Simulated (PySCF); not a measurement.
# Spin states and ions at one geometry of [Cm(NH3)3]3+

PySCF 2.14.0, UKS PBE0, Cm Stuttgart RSC 1997 with ECP60, N def2-SVP, H def2-SVP; non-relativistic Hamiltonian with scalar-relativistic core potentials where named; density fitting; no spin-orbit coupling; singlets restricted, open shells unrestricted. The geometry is relaxed for charge +3, octet, vacuum:

```xyz
13

Cm    0.0000    0.0000    0.8169
N     2.2391   -0.0003   -0.1414
H     2.9419   -0.5135    0.4222
H     2.3415   -0.4211   -1.0818
H     2.6702    0.9350   -0.2526
N    -1.1193    1.9393   -0.1414
H    -1.0262    2.8045    0.4222
H    -0.8061    2.2383   -1.0818
H    -2.1448    1.8450   -0.2526
N    -1.1198   -1.9390   -0.1414
H    -1.9157   -2.2910    0.4222
H    -1.5354   -1.8172   -1.0818
H    -0.5254   -2.7800   -0.2526
```

Energies count from the relaxed state; an electron taken off or put on is at rest in vacuum. Charges and spins are Mulliken's.

Q: Order these states by energy, lowest first.
A. charge +3, octet, vacuum
B. charge +2, septet, vacuum
C. charge +4, septet, vacuum
D. charge +2, nonet, vacuum
E. charge +4, nonet, vacuum
F. charge +3, multiplicity 10, vacuum

A: B (-14.38 eV), D (-14.34 eV), A (0.00 eV), F (6.96 eV), C (26.50 eV), E (26.53 eV).

Q: How do charge and spin on the first atom follow?

A: 
```json
{"state": "charge +3, octet, vacuum", "spin squared": "15.76", "charge on Cm1 (e)": "1.65", "spin on Cm1 (e)": "7.06", "dipole about the centre of mass (D)": "4.60"}
{"state": "charge +3, multiplicity 10, vacuum", "spin squared": "24.76", "charge on Cm1 (e)": "1.14", "spin on Cm1 (e)": "8.09", "dipole about the centre of mass (D)": "6.95"}
{"state": "charge +4, septet, vacuum", "spin squared": "12.93", "charge on Cm1 (e)": "1.82", "spin on Cm1 (e)": "6.96", "dipole about the centre of mass (D)": "7.51"}
{"state": "charge +4, nonet, vacuum", "spin squared": "20.01", "charge on Cm1 (e)": "1.81", "spin on Cm1 (e)": "7.08", "dipole about the centre of mass (D)": "7.67"}
{"state": "charge +2, septet, vacuum", "spin squared": "12.30", "charge on Cm1 (e)": "1.05", "spin on Cm1 (e)": "6.05", "dipole about the centre of mass (D)": "4.14"}
{"state": "charge +2, nonet, vacuum", "spin squared": "20.01", "charge on Cm1 (e)": "0.99", "spin on Cm1 (e)": "8.04", "dipole about the centre of mass (D)": "5.18"}
```

With an electron taken off (septet, the lower of the two states computed) the charges change, summed by element, by Cm +0.17 e, N +0.36 e, H +0.47 e. The vertical ionisation energy is 26.50 eV, against −ε(HOMO) = 24.41 eV over both spins of the relaxed state. The level lies 2.1 eV too high, as is usual for semilocal functionals and global hybrids, which keep a self-interaction error.

With an electron put on (septet, the lower of the two states computed) the charges change, summed by element, by Cm -0.61 e, N -0.00 e, H -0.39 e. The vertical electron affinity is 14.38 eV, against −ε(LUMO) = 17.05 eV over both spins of the relaxed state.

Open shells may have lower solutions than those found. Spin squared well over S(S+1) tells of spin contamination.

A frequency check found unstable modes (2, the lowest at -29 cm⁻¹), so the relaxed geometry is a saddle point, or these are noise.

Time and hardware: 7 timed runs behind this (inputs of 13 atoms) took 7.7 s to 2.6 min of wall time each (median 19 s), on 4 threads of Arm Neoverse V1. The hosts were shared with other jobs, which can slow a run.
